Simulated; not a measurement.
`F[SiH](F)S[SiH](Cl)Cl` → `Cl[Si]Cl` + `F[SiH](F)S` at 400 K and 1 bar (silylene formation by 1,1-elimination).

Computed with an electronic-structure code on PBE0-D4/def2-TZVP structures; ΔE is electronic, products minus reactants. CCSD(T)/CBS adds triple-zeta CCSD(T) − MP2 to the extrapolated MP2 energy (def2 sets, frozen cores). This one scheme is used for every species. One conformer a species, not always the lowest.

```json
{"species": "`F[SiH](F)S[SiH](Cl)Cl`", "CCSD(T)/CBS energy (Eh)": "-2096.58112", "H − E (kJ/mol)": "122.8", "S (J/(mol·K))": "477.2"}
{"species": "`Cl[Si]Cl`", "CCSD(T)/CBS energy (Eh)": "-1208.69388", "H − E (kJ/mol)": "25.2", "S (J/(mol·K))": "297.3"}
{"species": "`F[SiH](F)S`", "CCSD(T)/CBS energy (Eh)": "-887.80771", "H − E (kJ/mol)": "89.7", "S (J/(mol·K))": "339.4"}
```

H − E and S are ideal-gas, rigid-rotor, harmonic terms from PBE0-D4/def2-TZVP, for one conformer and one mirror image of each species. 1 Eh = 2625.50 kJ/mol, R = 8.31446 J/(mol·K).

Question: By hand: ΔE, ΔH, ΔS and ΔG.

Answer: ΔE = (-1208.69388) + (-887.80771) − (-2096.58112) = 0.07953 Eh = 208.8 kJ/mol. Δ(H − E) = 25.2 + 89.7 − 122.8 = -7.9, so ΔH = 200.9 kJ/mol. ΔS = 297.3 + 339.4 − 477.2 = 159.5 J/(mol·K). ΔG = 200.9 − 400 × (159.5)/1000 = 137.1 kJ/mol.

Question: By hand: the equilibrium constant, and the temperature at which ΔG would vanish if ΔH and ΔS stayed fixed.

Answer: log₁₀ K = −ΔG/(RT ln 10) = -17.9. ΔG = 0 at ΔH/ΔS = 1260 K.

The number of gas molecules changes by +1, which sets the sign of ΔS. A doubt of 5 kJ/mol in ΔE shifts log₁₀ K by 0.7 here. Other conformers and mirror images would add mixing entropy, several J/(mol·K) or more a flexible species. Modes under 60 cm⁻¹, often nearly free rotors, make the harmonic entropy too high. These are equilibria of isolated gas molecules and say nothing of rates. Largest T1 diagnostic: 0.013 (customary marks: 0.02 for closed shells, 0.045 for open ones).

Wall-clock times of runs on species here (3 to 9 atoms): PBE0-D4/def2-TZVP relaxation (3 runs), 8 to 31 s each on 2 threads, plus one NVIDIA H100 GPU for one of the runs; PBE0-D4/def2-TZVP vibrational analysis (3 runs), 7.5 to 78 s each on 2 threads, plus one NVIDIA H100 GPU for one of the runs. The processor was AMD EPYC 7R13 (where recorded). Some hosts and some GPUs were shared, so the times are rough. The program was a development build.
